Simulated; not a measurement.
The numbers below are computed, except where a source is named.
All-electron atom: Ar in [Ar] (the NIST ground configuration). Code: a radial shooting solver on a logarithmic mesh with Libxc functionals. Model: scalar-relativistic Kohn-Sham, r2SCAN, spin-unpolarised, spherical densities, finite nucleus; meta-GGA in the generalised Kohn-Sham scheme; Fermi nuclear charge, rms radius 3.4274 fm.

Radial electron density D(r) = 4 pi r^2 rho(r):

```
   r/bohr * D(r) (the largest magnitude, 21, reaches the edge; | marks zero)
 0.003998 | *
 0.005123 |  *
 0.006512 |   *
 0.008279 |      *
  0.01061 |         *
  0.01349 |              *
  0.01715 |                    *
  0.02197 |                           *
  0.02793 |                                    *
  0.03551 |                                            *
   0.0455 |                                                   *
  0.05784 |                                                      *
  0.07353 |                                                    *
  0.09423 |                                             *
   0.1198 |                                       *
   0.1523 |                                      *
   0.1951 |                                            *
   0.2481 |                                                    *
   0.3154 |                                                      *
   0.4041 |                                           *
   0.5137 |                          *
   0.6531 |              *
   0.8302 |           *
    1.064 |             *
    1.353 |              *
    1.719 |          *
    2.203 |     *
    2.801 | *
    3.561 |*
    4.563 *
    5.801 *
```

D(r) has 3 maxima, at r = 0.0583, 0.291, 1.23 bohr, and minima at 0.141, 0.791 bohr, inside which lie 2.17, 10.32 electrons.

The calculation behind this took 0.07 s of wall time on one thread (processor not recorded).
